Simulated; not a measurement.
Bk57+, configuration [Kr] 4d4. All-electron calculation, scalar-relativistic Kohn-Sham, SCAN, spin-polarised, spherical densities, finite nucleus; open shells are filled with parallel spins first (spin-orbit coupling, left out, can overturn this in heavy ions); meta-GGA in the generalised Kohn-Sham scheme; Fermi nuclear charge, rms radius 5.82 fm (estimated from 0.836 A^(1/3) + 0.57 fm). Program: a radial shooting solver on a logarithmic mesh with Libxc functionals.

Radial electron density D(r) = 4 pi r^2 rho(r):

r (bohr),D(r) (e/bohr),spin D(r)
0.001511,47.57,-0.000270
0.00169,53.81,-0.000303
0.001905,61.11,-0.000340
0.002148,69.02,-0.000379
0.002422,77.46,-0.000419
0.002731,86.33,-0.000458
0.003079,95.47,-0.000495
0.003444,104.0,-0.000524
0.003883,113.0,-0.000544
0.004378,121.5,-0.000546
0.004936,129.0,-0.000514
0.005566,135.2,-0.000425
0.006275,139.7,-0.000234
0.007075,142.3,0.000142
0.007914,142.8,0.000788
0.008923,141.3,0.00205
0.01006,137.9,0.00436
0.01134,133.5,0.00861
0.01279,129.0,0.0162
0.01442,125.6,0.0295
0.01613,124.7,0.0509
0.01819,127.3,0.0896
0.0205,134.2,0.155
0.02312,145.4,0.262
0.02607,159.5,0.433
0.02939,174.2,0.700
0.03287,185.5,1.07
0.03706,192.1,1.63
0.04179,190.9,2.40
0.04712,181.9,3.39
0.05312,167.9,4.57
0.0599,154.3,5.84
0.067,146.8,6.91
0.07554,147.9,7.66
0.08517,157.7,7.66
0.09603,170.3,6.67
0.1083,176.6,4.71
0.1221,169.0,2.27
0.1376,146.3,0.338
0.154,117.3,0.0405
0.1736,88.51,2.18
0.1957,70.84,6.71
0.2207,65.77,12.4
0.2488,66.65,17.0
0.2805,64.34,18.6
0.3138,54.95,16.9
0.3538,38.98,12.6
0.3989,22.60,7.72
0.4497,10.52,3.81
0.5071,3.860,1.50
0.5717,1.093,0.457
0.6395,0.2604,0.118
0.721,0.04144,0.0204
0.8129,0.004670,0.00251
0.9166,0.0003584,0.000211

D(r) has 4 maxima, at r = 0.00766, 0.0386, 0.108, 0.253 bohr, and minima at 0.0159, 0.0703, 0.222 bohr, inside which lie 1.83, 10.80, 29.51 electrons.

Timing: the calculation behind this took 0.19 s of wall time on one thread (processor not recorded).
